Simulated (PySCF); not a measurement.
Ligands exchanged one at a time, Sn OCH3-I. Gas-phase values, no solvent. One relaxed conformer stands for each flexible species; it need not be the lowest. Strings in code marks are SMILES.

Computed with PBE-D3(BJ)/def2-TZVP // PBE-D3(BJ)/def2-SVP (PySCF). All candidates: neutral, multiplicity 1. 

LUMO: -3.89 eV
HOMO: -6.55 eV
HOMO–LUMO gap: 2.66 eV

Task: Say which member has these values.
A) `C[O][Sn]([O]C)([O]C)[O]C`
B) `C[O][Sn]([I])([O]C)[O]C`
C) `C[O][Sn]([I])([I])[O]C` (C–O–Sn–I torsion -172°, I–Sn–O–C torsion -46°)
D) `[I][Sn]([I])([I])[I]`

Result: C, `C[O][Sn]([I])([I])[O]C` (C–O–Sn–I torsion -172°, I–Sn–O–C torsion -46°). The others give `C[O][Sn]([I])([O]C)[O]C`: -3.49 eV, -6.45 eV, 2.97 eV; `[I][Sn]([I])([I])[I]`: -4.61 eV, -6.78 eV, 2.17 eV; `C[O][Sn]([O]C)([O]C)[O]C`: -2.97 eV, -6.33 eV, 3.36 eV
